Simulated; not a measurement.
Reactions of CH$_{6}$GeOSi (`[GeH3][SiH]1CO1`).

Gas-phase electronic energies from the program, PBE0-D4/def2-TZVP geometries. CBS: MP2 limit from def2 TZ/QZ plus the TZ coupled-cluster correction, frozen cores. DFT in def2-TZVPP. Elements past krypton have def2 core potentials. For Ge, Te outer-core shells are correlated without core-valence functions, which leaves a few kJ/mol of doubt a bond. Scalar relativity is left out up to krypton. Each species was taken in one conformer, which may not be the lowest.

| reaction | CCSD(T)/CBS(def2) (kJ/mol) |
| --- | --- |
| `[GeH3][SiH]1CO1` + H₂Te → `[TeH][SiH]1CO1` + GeH₄ | -52 |
| `[GeH3][SiH]1CO1` + `CC(C)S[SiH3]` → `[SiH3]S[SiH]1CO1` + `C[CH](C)[GeH3]` | -77 |
| `[GeH3][SiH]1CO1` + `O=CSS` → `SS[SiH]1CO1` + `O=[CH][GeH3]` | -13 |
| `[GeH3][SiH]1CO1` → `[CH3][GeH]1[O][SiH2]1` | ? |

Question: Fill in the missing values. (Best estimate.)

Answer: Computed: `[GeH3][SiH]1CO1` → `[CH3][GeH]1[O][SiH2]1`: -122.0 kJ/mol.

Largest T1 diagnostic: 0.017, for `O=CSS`.

Wall times of runs on species here: PBE0-D4/def2-TZVP vibrational analysis (7 runs), 1.5 s to 12 min each. They ran on 2 to 4 threads of various AMD EPYC, Arm Neoverse and Intel Xeon processors (where recorded). Some shared hosts; development build.
